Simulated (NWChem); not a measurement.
```json
[
 {"": "A", "SMILES": "[OH][Sn][SH]", "formula": "SnH2SO, singlet", "geometry optimised at": "PBE0/def2-SVP"},
 {"": "B", "SMILES": "[CH3][Be][I]", "formula": "CH3BeI", "geometry optimised at": "PBE0/def2-SVP"},
 {"": "C", "SMILES": "[BeH][CH3]", "formula": "CH4Be", "geometry optimised at": "PBE0/def2-SVP"},
 {"": "D", "SMILES": "[CH3][Be][F]", "formula": "CH3BeF", "geometry optimised at": "PBE0/def2-SVP"}
]
```

**Question.** Rank by static isotropic polarisability, lowest first, as NWChem gives it at B3LYP/def2-SVPD; def2 core potentials past Kr. Flexible species stand in one conformer each, which need not be the lowest.

**Answer.** D (28.1 bohr³), C (31.7 bohr³), B (64.5 bohr³), A (71.6 bohr³)
